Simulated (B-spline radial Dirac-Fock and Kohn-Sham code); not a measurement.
## Np⁷⁹⁺: scattering cross sections and density moments

System: neptunium as Np⁷⁹⁺ in the configuration [Ne] 3s2 3p2.

Input of the calculation (task.json; shells as n, l, electrons):

```json
{"items": [{
  "Z": 93,
  "q": 79,
  "cfg": [[1, 0, 2], [2, 0, 2], [2, 1, 6], [3, 0, 2], [3, 1, 2]],
  "A": 237,
  "rrms": 5.7436,
  "do": ["scatter"],
  "s": [0.0, 0.09, 0.11, 0.14, 0.17, 0.2, 0.25, 0.3, 0.37, 0.45, 0.54, 0.66, 0.8, 0.98, 1.19, 1.45, 1.76, 2.14, 2.6, 3.17, 3.85, 4.69, 5.7],
  "pz": [0, 0.1, 0.2, 0.3, 0.4, 0.5, 0.6, 0.8, 1.0, 1.2, 1.4, 1.6, 1.8, 2.0, 2.5, 3.0, 4.0, 5.0, 7.0, 10.0, 15.0, 20.0, 30.0, 40.0, 60.0, 100.0],
  "hv_scatter": [1000, 2000, 5000, 8047.8, 20000, 30000, 50000, 200000]
}]}
```

Command: `python xray_run.py task.json out`

These are calculated numbers from an atomic code on a B-spline grid; the model is Dirac-Fock densities.

| Property | Result |
| --- | --- |
| Sum of ⟨r⟩ | 0.9854 bohr |
| Sum of ⟨r²⟩ | 0.1122 bohr² |
| Sum of ⟨1/r⟩ | 517.84 per bohr |
| Langevin diamagnetic susceptibility | -0.0889 × 10⁻⁶ cm³/mol |
| Lamb shielding (α²/3)Σ⟨1/r⟩ | 9192 ppm |

Coherent scattering is the Thomson cross section weighted by f₀², without anomalous dispersion; incoherent scattering is Klein-Nishina weighted by S. The Lamb formula is the non-relativistic shielding expression. Electron correlation is left out. A dash stands where the photon energy is too low for the approximation behind that column; near and below the binding energies the other columns are rough too.

| hν (keV) | coherent (b) | incoherent (b) | incoherent per electron (b) |
| --- | --- | --- | --- |
| 1 | 130.3 | – | – |
| 2 | 130.2 | – | – |
| 5 | 129.1 | – | – |
| 8.0478 | 127.2 | – | – |
| 20 | 113.1 | – | – |
| 30 | 97.43 | – | – |
| 50 | 69.40 | 2.257 | 0.161 |
| 200 | 12.57 | 3.989 | 0.285 |
